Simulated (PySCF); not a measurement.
## Checking a proposed structure

A compound C6H8N2OSi gives the data below (simulated from a calculation) and was assigned the structure `C#Cc1nccn1[SiH2]OC`.

13C{1H} NMR (computed): δ 142.9 (CH), 138.2 (CH), 123.8 (CH), 105.7 (CH), 82.9 (C), 52.4 (CH3).

1H NMR (400 MHz, computed): δ 7.36 (m, 1H), 7.33 (m, 1H), 7.16 (m, 1H), 5.06 (d, 1H), 3.84 (s, 3H), 2.56 (d, 1H).

No solvent, fast rotation and ring inversion assumed for equivalent nuclei, one computed conformer, non-relativistic Hamiltonian. Shieldings: GIAO PBE0/pcSseg-1; coordinates at the PBE0-D3(BJ)/def2-SVP level; PySCF 2.14.

References, each an isolated molecule treated in the same way: 1H and 13C vs TMS.

Q: Compare with the shifts computed for the proposed structure, pairing carbons in order of shift.

A: Structure with atom numbers: `[CH:1]#[C:2][c:3]1[n:4][cH:5][cH:6][n:7]1[SiH2:8][O:9][CH3:10]`. Hydrogens are named by the atom that carries them.

```json
{"atom": "C5", "computed for proposal": "137.3", "given list": "142.9", "difference": "-5.6"}
{"atom": "C3", "computed for proposal": "134.0", "given list": "138.2", "difference": "-4.2"}
{"atom": "C6", "computed for proposal": "126.6", "given list": "123.8", "difference": "+2.8"}
{"atom": "C1", "computed for proposal": "87.6", "given list": "105.7", "difference": "-18.1"}
{"atom": "C2", "computed for proposal": "79.0", "given list": "82.9", "difference": "-3.9"}
{"atom": "C10", "computed for proposal": "52.5", "given list": "52.4", "difference": "+0.1"}
```

The rms difference is 8.2 ppm and the largest -18.1 ppm at C1 (terminal alkyne carbon). The carbon types in order of shift don't match either: CH, C, CH, CH, C, CH3 for the proposal against CH, CH, CH, CH, C, CH3 in the data. The proposal doesn't fit.

Q: Which isomer fits?

A: `C(#C)[Si@H](OC)n1ccnc1`.

1. Carbon types of the structure: 1 × C, 4 × CH, 1 × CH3, leaving 1 H on heteroatoms.
2. δC 142.9: aromatic CH between two ring heteroatoms.
3. δC 138.2, 123.8: aromatic CH next to a ring nitrogen.
4. δC 105.7: terminal alkyne carbon.
5. δC 82.9: alkyne carbon; sp carbons lie upfield of alkene carbons because the cylindrical π system leaves one tensor component strongly shielded.

Other isomers checked: C#Cc1cn([SiH2]OC)cn1 (rms 8.6 ppm).

This is the structure that produced the data.

Shifts are as computed. Against solution values, carbons near 30 ppm lie about +2 ppm off and those near 130 ppm about +5 ppm. Of 1309 compounds with measured shifts, 239 miss one by over three times the rms of a fit or turn the order of signals round; such compounds aren't used in these exercises. No couplings were computed; multiplicities are counted from neighbouring protons, with m where these are inequivalent, close in shift, in a saturated or five-membered ring or joined by F or P, and br s for small geminal =CH2 splittings.

Timing: 3 timed runs behind this (PBE0/pcSseg-1 NMR shielding; inputs of 18 atoms) needed 74 to 88 s of wall time each, on one thread of Arm Neoverse N1 or Intel Xeon at 2.7 GHz. The hosts were shared, so the times are rough.
